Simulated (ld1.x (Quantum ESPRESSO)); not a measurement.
## U (Z = 92), RRKJ: configuration errors across variants

U (Z = 92), norm-conserving RRKJ (Kleinman–Bylander form), made with ld1.x (Quantum ESPRESSO) 7.5 (PBE, scalar-relativistic). Core [Xe] 4f14 5d10, reference 5f3 6s2 6p6 6d1 7s2 7p0. Waves: 6s (bound): rc 2.40 bohr; 6p (bound): rc 3.05 bohr; 6d (bound): rc 4.20 bohr; 5f (bound): rc 1.85 bohr. Local part: all-electron potential smoothed inside 3.90 bohr (lloc = -1). Core correction: none. rho0 = 0.01.

Occupied shells without a wave of their own: 7s. They enter only through the test configuration that unscreens the potential.

All-electron excitation energies from the reference (eV): (1) 5f3 6s2 6p6 6d1 7s1 7p0 6.706; (2) 5f3 6s2 6p6 6d1 7s0 7p0 18.754; (3) 5f3 6s2 6p6 6d0 7s0 7p0 36.900; (4) 5f3 6s1 6p6 6d1 7s2 7p0 52.818; (5) 5f2 6s2 6p6 6d0 7s0 7p0 69.572; (6) 5f3 6s2 6p6 6d0 7s2 7p1 1.594; (7) 5f3 6s2 6p6 6d1 7s0 7p1 10.704.

For the base: The 7s level has no wave, so the channel is fitted at the deeper level alone: the likely source of the large errors.

Tests that are not counted but printed errors over 1 eV. “local potential all-electron potential smoothed inside 4.38 bohr (lloc = -1)”: all (the test run did not reproduce the reference configuration, from which every error is measured). “local potential all-electron potential smoothed inside 4.86 bohr (lloc = -1)”: all (the test run did not reproduce the reference configuration, from which every error is measured).

3 further variants failed, have other tests or too few solved ones, and are left out.

The file “base” misses its own reference levels by 0.8 eV. The file “local potential all-electron potential smoothed inside 3.62 bohr (lloc = -1)” misses its own reference levels by 0.4 eV. The file “local potential all-electron potential smoothed inside 4.38 bohr (lloc = -1)” misses its own reference levels by 2.1 eV. The file “local potential all-electron potential smoothed inside 4.86 bohr (lloc = -1)” misses its own reference levels by 2.4 eV.

Errors AE − PS in meV (a dash: test not solved or not reliable):

```tsv
change	(1)	(2)	(3)	(4)	(5)	(6)	(7)	bound ghosts
base	+976	+2408	+3212	-103	+4442	-143	+1813	none
local potential all-electron potential smoothed inside 3.62 bohr (lloc = -1)	+509	+1216	+1609	-33	+2215	-67	+925	none
local potential all-electron potential smoothed inside 4.38 bohr (lloc = -1)	–	–	–	–	–	–	–	none
local potential all-electron potential smoothed inside 4.86 bohr (lloc = -1)	–	–	–	–	–	–	–	none
```

Task: Give the same row for: local potential all-electron potential smoothed inside 2.28 bohr (lloc = -1).

Result: +40, +93, +191, -65, +605, +108, +223; bound ghosts: none.

Time and hardware: 5 timed runs behind this took 2.2 to 4 s of wall time each (median 3.4 s), on one thread (processor not recorded).
